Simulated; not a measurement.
PBE exchange is replaced step by step with exact exchange (0 % is PBE, 25 % PBE0; no dispersion term), basis def2-SVP. System: cis-MnF2(acac)2 (C₁₀H₁₄F₂MnO₄). Charge 0, multiplicity 4. Geometry: PBE-D4/def2-SVP.

Geometry of the quartet:

Cartesian coordinates in Å:
```
Mn -0.915 0.203 0.065
F -2.150 -0.291 1.215
F -1.968 1.207 -0.924
O 0.377 -0.818 1.103
C 0.297 -2.079 1.313
C 1.162 -2.594 2.435
C -0.504 -2.964 0.560
C -1.208 -2.560 -0.593
C -1.900 -3.575 -1.466
O -1.303 -1.349 -1.007
H 1.181 -3.697 2.487
H 2.193 -2.204 2.316
H 0.777 -2.190 3.394
H -0.488 -4.031 0.814
H -1.711 -4.614 -1.141
H -1.570 -3.444 -2.516
H -2.991 -3.376 -1.449
O -0.464 1.741 1.132
C 0.077 2.811 0.673
C 0.004 3.996 1.603
C 0.724 2.915 -0.574
C 0.968 1.798 -1.402
C 1.807 1.934 -2.647
O 0.535 0.615 -1.168
H 0.567 4.868 1.224
H -1.061 4.276 1.742
H 0.389 3.705 2.601
H 1.155 3.883 -0.860
H 2.296 2.922 -2.726
H 1.154 1.780 -3.532
H 2.570 1.131 -2.669
```

At PBE with 50 % exact exchange/def2-SVP the charge 0 quartet is spin-contaminated (final ⟨S²⟩ up to 3.88, 3.75 for a pure state).

HOMO and LUMO are taken over both spins.

| exact exchange (%) | HOMO (eV) | LUMO (eV) | gap (eV) | ⟨S²⟩ |
| --- | --- | --- | --- | --- |
| 0 | -5.60 | -3.72 | 1.88 | 3.788 |
| 5 | -5.93 | -3.51 | 2.43 | 3.794 |
| 10 | -6.22 | -3.35 | 2.87 | 3.801 |
| 15 | -6.49 | -3.32 | 3.17 | 3.808 |
| 25 | -7.00 | -3.24 | 3.76 | 3.826 |
| 35 | -7.50 | -3.16 | 4.34 | 3.846 |
| 50 | -8.23 | -2.99 | 5.25 | 3.880 |

Time and hardware: 7 timed runs behind this (inputs of 31 atoms) took 7 to 14 s of wall time each (median 9.5 s), on one NVIDIA H100 GPU, with 2 threads of AMD EPYC 7R13. For example: PBE-D4/def2-SVP single point, 9 s. Launch command: `dft run in.yaml --threads 2 --pin off --events-out ev --progress --plain --max-ram 32768MiB --backend cuda --devices 0, --max-vram 18GiB`. The hosts and some GPUs were shared, so the times are rough. The program was a development build.
